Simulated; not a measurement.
The numbers below are computed, except where a source is named.
Es XL, 60 electrons, occupied as [Kr] 4d10 4f14 (the NIST ground configuration).

Level of theory: Dirac Kohn-Sham, PBE, spin-unpolarised, spherical densities, point nucleus (a radial shooting solver on a logarithmic mesh with Libxc functionals).

Energy parts (Ry):
total: -66441.7357
kinetic: 85827.8887
electron-nucleus: -169351.1296
Hartree: 18075.2559
exchange-correlation: -993.7507

Orbitals (lengths in bohr, moments of r in powers of bohr; <r^-3> diverges for s and p1/2; r(90%) holds 90 % of the orbital's charge):
| orbital | occ. | eigenvalue (Ry) | <1/r> | r(90%) | <r^-3> | <r^2> |
|---|---|---|---|---|---|---|
| 1s1/2 | 2 | -10316.11 | 142.0 | 0.0227 | - | 0.0002104 |
| 2s1/2 | 2 | -2062.541 | 36.50 | 0.0799 | - | 0.003060 |
| 2p1/2 | 2 | -1996.038 | 36.31 | 0.0688 | - | 0.002073 |
| 2p3/2 | 4 | -1587.042 | 24.84 | 0.0837 | 46350 | 0.003229 |
| 3s1/2 | 2 | -603.6958 | 13.15 | 0.194 | - | 0.01981 |
| 3p1/2 | 2 | -573.7482 | 13.02 | 0.186 | - | 0.01766 |
| 3p3/2 | 4 | -477.2260 | 9.972 | 0.214 | 11940 | 0.02364 |
| 3d3/2 | 4 | -431.8294 | 9.877 | 0.190 | 2145 | 0.01754 |
| 3d5/2 | 6 | -413.1109 | 9.315 | 0.197 | 1575 | 0.01910 |
| 4s1/2 | 2 | -227.5573 | 5.704 | 0.401 | - | 0.08873 |
| 4p1/2 | 2 | -213.7763 | 5.587 | 0.401 | - | 0.08742 |
| 4p3/2 | 4 | -186.8770 | 4.552 | 0.450 | 3409 | 0.1112 |
| 4d3/2 | 4 | -165.5823 | 4.394 | 0.449 | 590.1 | 0.1069 |
| 4d5/2 | 6 | -160.6737 | 4.200 | 0.462 | 422.4 | 0.1137 |
| 4f5/2 | 6 | -132.8202 | 3.986 | 0.446 | 111.7 | 0.09916 |
| 4f7/2 | 8 | -131.4119 | 3.914 | 0.452 | 103.7 | 0.1021 |
| 5s1/2 | 0 | -114.7939 | 2.878 | 0.731 | - | 0.3075 |
| 5p1/2 | 0 | -108.6420 | 2.799 | 0.745 | - | 0.3168 |
| 5p3/2 | 0 | -99.29849 | 2.429 | 0.812 | 1232 | 0.3788 |

The highest occupied level is 4f7/2 at -1788.0 eV. Summed over all electrons, <r^2> = 3.696 bohr^2, which gives a Langevin (diamagnetic) susceptibility term of -2.93 x 10^-6 cm^3/mol.

The run behind this needed 0.15 s (wall time) on one thread (processor not recorded).
